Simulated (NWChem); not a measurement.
```
           SMILES  formula  geometry optimised at
-  --------------  -------  ---------------------
A        [Te](N)I   NH2TeI          PBE0/def2-SVP
B    [I][Zn][NH2]   ZnNH2I          PBE0/def2-SVP
C  Cl[Si](F)(F)Cl  SiCl2F2          PBE0/def2-SVP
D    [NH2][Be][I]   BeNH2I          PBE0/def2-SVP
```

Rank by lowest singlet excitation energy, lowest first, as NWChem gives it at CAM-B3LYP/def2-SVPD, TDA; def2 core potentials past Kr. Flexible species stand in one conformer each, which need not be the lowest.

A (2.37 eV), B (4.98 eV), D (5.76 eV), C (8.18 eV)
